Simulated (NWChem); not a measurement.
Molecule: C2H6BF3O; SMILES of its parts O(C)C.FB(F)F

```xyz
13

B      0.0200     0.8428     0.0000
F      1.3774     0.8472     0.0000
F     -0.5586     1.2614     1.1479
F     -0.5586     1.2614    -1.1479
C     -0.0074    -1.5037     1.1981
O     -0.3448    -0.8128     0.0000
C     -0.0074    -1.5037    -1.1981
H      1.0814    -1.6582     1.2570
H     -0.3441    -0.8724     2.0267
H     -0.5348    -2.4681     1.2143
H     -0.5348    -2.4681    -1.2143
H      1.0814    -1.6582    -1.2570
H     -0.3441    -0.8724    -2.0267
```
Atoms are numbered in this order, from 1.

Program: NWChem. Geometry: optimised at PBE0/def2-SVP. Hybrids' shares of exact exchange are those that their runs print; pure functionals count as 0. The functionals differ in more than this share.

| row | share of exact exchange | highest occupied level (eV) |
|---|---|---|
| PBE/def2-SVP | 0.00 | -7.71 |
| KT2/def2-SVP | 0.00 | -7.88 |
| TPSSh/def2-SVP | 0.10 | -8.57 |
| B3LYP/def2-SVP | 0.20 | -9.20 |
| PBE0/def2-SVP | 0.25 | -9.50 |
| Hartree-Fock/def2-SVP | 1.00 | withheld |

Fit a straight line of the last column on the one before it, predict the withheld value, and compare with the run.


1. Means of the 5 shown rows: x = 0.110, y = -8.572. Slope Σ(x − x̄)(y − ȳ)/Σ(x − x̄)² = -0.3574/0.05200 = -6.873; intercept -7.816.
2. The shown rows scatter about the line by 0.065 (root mean square); the largest residual is +0.11, at PBE/def2-SVP.
3. At x = 1.00 (Hartree-Fock/def2-SVP; beyond the shown range) the line gives -14.69.
4. The run gives -13.83, +0.86 from the line, 13.3 times the scatter.
